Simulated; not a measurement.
Reaction (ligand exchange at the Si–C bond): `C=C[SiH2][GeH3]` + `BO` → `BO[SiH2][GeH3]` + ethylene

Program: an electronic-structure code. Geometries: PBE0-D4/def2-TZVP. ΔE: electronic, gas phase. CCSD(T)/CBS is the MP2 limit (def2-TZVPP, def2-QZVPP) plus CCSD(T) − MP2 in def2-TZVPP, frozen cores. This one scheme is used for every species. Functionals use def2-TZVPP. For Ge outer-core shells are correlated without core-valence functions, which leaves a few kJ/mol of doubt a bond. Scalar relativity is left out up to krypton. Each species was taken in one conformer, which may not be the lowest.

```csv
level,ΔE (kJ/mol)
r2SCAN-D4,-72.8
ωB97M-V,-75.4
r2SCAN,-73.1
SCS-MP2/def2-TZVPP,-78.2
CCSD(T)/def2-TZVPP,-74.9
HF/def2-QZVPP,-94.6
HF/CBS(def2),-94.9
MP2/CBS(def2),-75.0
```

Problem. What does CCSD(T)/CBS give? (Best estimate.)

Solution. The program gave: -76.1 kJ/mol. The listed levels differ from it by 3.3, 0.7, 3.0, -2.1, 1.2, -18.5, -18.8, 1.1 kJ/mol.

Largest T1 diagnostic among the species: 0.014.

From PBE to PBE0 (25 % exact exchange), in def2-TZVPP and without D4, ΔE moves by −4.6 kJ/mol. In def2-TZVPP, CCSD(T) changes the Hartree–Fock value by +18.1 kJ/mol (the triples alone add +3.0 kJ/mol) and MP2 changes it by +19.2 kJ/mol.

CCSD(T)/CBS has its own doubt, a few kJ/mol and more with outer-core shells, so smaller differences from it don't rank the levels.

Wall times of runs on species here (5 to 12 atoms): B97M-V/def2-TZVPP single point (2 runs), 1.6 to 2.5 s each on 2 threads; CCSD(T)/def2-TZVPP single point (4 runs), 2.5 s to 3.5 min each on 2 to 4 threads. They ran on AMD EPYC 7R13 or Arm Neoverse V1 (where recorded). Some hosts were shared with other jobs. The program was a development build.
